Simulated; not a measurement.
**Question.** Name a neutral molecule of C, Cl, F, Zr and H with HOMO energy (B3LYP/def2-TZVPP) between -8.60 and -8.30 eV and zero-point energy (PBE0-D4/def2-TZVP) between 59 and 75 kJ/mol (PBE0-D4/def2-TZVP geometry).

**Answer.** `C#[C][Zr]([F])([Cl])[Cl]` (-8.50 eV, 59.5 kJ/mol). Other molecules can fit too; these were computed, each in one conformer that needn't be the lowest.

B3LYP here is the variant with VWN-RPA as its local correlation; programs differ in this.

Wall times of runs on this molecule (7 atoms): PBE0-D4/def2-TZVPP single point, 4.4 s; PBE0-D4/def2-TZVP vibrational analysis, 2.3 min. They ran on 4 threads of Arm Neoverse V1. The hosts were shared, and the program was a development build.
